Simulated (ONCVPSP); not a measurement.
# LDA (Perdew-Wang 92) ONCV dataset for Sb, scalar-relativistic all-electron reference.

Sb (Z = 51), optimised norm-conserving Vanderbilt (ONCV), made with ONCVPSP 4.0.1 (LDA (Perdew-Wang 92), scalar-relativistic). Core [Ar] 3d10, reference 4s2 4p6 4d10 5s2 5p3. Waves: 4s+5s: rc 1.25 bohr, ncon 4, nbas 8, qcut 8.2 1/bohr, 2 projectors; 4p+5p: rc 1.20 bohr, ncon 4, nbas 8, qcut 9 1/bohr, 2 projectors; 4d: rc 1.15 bohr, ncon 4, nbas 9, qcut 10.8 1/bohr, 1 projector. Local part: polynomial inside 1.15 bohr (lpopt 5, dvloc0 6 Ha). Core correction: none.

All-electron outer shells of the reference configuration (LDA (PZ), scalar-relativistic, ld1.x):

```json
{"shell": "3p", "level (eV)": "-749.96", "outermost node (bohr)": "0.13", "outermost maximum (bohr)": "0.30"}
{"shell": "3d", "level (eV)": "-516.13", "outermost node (bohr)": "–", "outermost maximum (bohr)": "0.24"}
{"shell": "4s", "level (eV)": "-148.49", "outermost node (bohr)": "0.39", "outermost maximum (bohr)": "0.73"}
{"shell": "4p", "level (eV)": "-101.60", "outermost node (bohr)": "0.39", "outermost maximum (bohr)": "0.76"}
{"shell": "4d", "level (eV)": "-33.55", "outermost node (bohr)": "0.38", "outermost maximum (bohr)": "0.84"}
{"shell": "5s", "level (eV)": "-13.09", "outermost node (bohr)": "0.95", "outermost maximum (bohr)": "1.88"}
{"shell": "5p", "level (eV)": "-5.00", "outermost node (bohr)": "1.04", "outermost maximum (bohr)": "2.32"}
```

Problem. Estimate the cutoffs (Ha) at which the residual kinetic energy of the hardest occupied pseudo-wave falls to 1 and 0.1 mHa per electron.

Solution. 47 Ha and 67 Ha.

Problem. Does the potential have ghost states?

Solution. No bound ghost flagged; no localised positive-energy state flagged.

Problem. Tests: 4s2 4p6 4d10 5s2 5p2; 4s2 4p6 4d10 5s2 5p1; 4s2 4p6 4d10 5s2 5p0; 4s1 4p6 4d10 5s2 5p3. Which has the largest error in its energy relative to the reference configuration, and how large is it?

Solution. 4s1 4p6 4d10 5s2 5p3, with -294 meV (all-electron minus pseudo) on +157.12 eV.

Cost: the ONCVPSP run behind this took 4.5 s of wall time on one thread (processor not recorded).
